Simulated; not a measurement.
Task: All-electron atom: Ac4+ in [Hg] 6p5 (the NIST ground configuration). All-electron calculation, scalar-relativistic Kohn-Sham, PBEsol, spin-unpolarised, spherical densities, finite nucleus; Fermi nuclear charge, rms radius 5.6697 fm. Program: a radial shooting solver on a logarithmic mesh with Libxc functionals. Some entries of the table are withheld. Estimate them.

| orbital | occ. | eigenvalue (eV) | r(max) (bohr) |
|---|---|---|---|
| 1s | 2 | -106990.4 | 0.008621 |
| 2s | 2 | -19783.27 | 0.05082 |
| 2p | 6 | -16631.80 | (1) |
| 3s | 2 | -4960.149 | 0.1436 |
| 3p | 6 | -4077.071 | 0.1455 |
| 3d | 10 | -3268.581 | 0.1188 |
| 4s | 2 | -1258.628 | 0.3205 |
| 4p | 6 | -969.5959 | (2) |
| 4d | 10 | -664.5520 | 0.3446 |
| 4f | 14 | -336.2904 | 0.3018 |
| 5s | 2 | -297.6522 | 0.6738 |
| 5p | 6 | -210.2288 | 0.7482 |
| 5d | 10 | -115.0797 | 0.8563 |
| 6s | 2 | -74.2616 | 1.451 |
| 6p | 5 | -52.5703 | (3) |

Result: 
(1) 2p r(max) (bohr): 0.04303
(2) 4p r(max) (bohr): 0.3409
(3) 6p r(max) (bohr): 1.711

Timing: the calculation behind this needed 0.16 s on one thread (processor not recorded).
